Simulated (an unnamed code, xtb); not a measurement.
# Isomers of C5H3FN2O in order of energy

7 gas-phase structures of C5H3FN2O, from a drawn sample of its isomers (lower ones may exist). Each was relaxed with GFN2-xTB:

A. `N#Cc1cc(F)c(N)o1`, a singlet
B. `N#C[C@H](F)c1cocn1`, a singlet
C. `O=Cc1ncc(F)cn1`, a singlet
D. `Cc1nc(C#N)c(F)o1`, a singlet
E. `Cc1noc(F)c1C#N`, a singlet
F. `O=Cc1cc(F)cnn1`, a singlet
G. `Cc1nc(C#N)oc1F`, a singlet

Q: Make a reasoned guess at their ranking by r2SCAN-D4/def2-SVP single-point energy.

A: Calculated order at r2SCAN-D4/def2-SVP: C (0.0), D (5.6), G (10.6), A (12.9), B (18.3), F (18.3), E (28.9) kcal/mol. Less than 1 kcal/mol parts B and F, so the order within that pair means little.

Energies above the lowest of each column, in kcal/mol; the last columns are at PBE-D3(BJ)/def2-SVP geometries and were run for some of them only (a dash: not run or not comparable):

| structure | GFN2-xTB | HF/STO-3G | r2SCAN-D4/def2-SVP | PBE-D3(BJ)/def2-SVP | CCSD(T)/def2-SVP + ΔMP2/def2-TZVPP |
| --- | --- | --- | --- | --- | --- |
| C | 4.0 | 27.1 | 0.0 | 0.0 | 0.0 |
| D | 0.0 | 0.0 | 5.6 | 5.2 | 1.5 |
| G | 3.3 | 6.1 | 10.6 | 9.6 | 7.2 |
| A | 8.9 | 24.2 | 12.9 | 12.6 | – |
| B | 8.9 | 19.0 | 18.3 | 17.9 | – |
| F | 18.6 | 42.2 | 18.3 | 16.6 | – |
| E | 26.8 | 13.3 | 28.9 | – | – |

CCSD(T)/def2-SVP + ΔMP2/def2-TZVPP puts C lowest of those it was run on; GFN2-xTB picks D, HF/STO-3G picks D. Flexible structures stand in one conformer each, not always the lowest. Frequencies (GFN2-xTB) were run for C, D, G alone. ΔMP2 is the change of the MP2 energy from the smaller to the larger basis.

Over these structures GFN2-xTB departs from r2SCAN-D4/def2-SVP by 3.6 kcal/mol on average once a common shift is removed. The r2SCAN-D4/def2-SVP energy: about 1.9 s on a shared host (unnamed code).

Hardware used for the timed runs behind this: 4 threads of Arm Neoverse V1. The machines were shared, and the unnamed code was a development build.
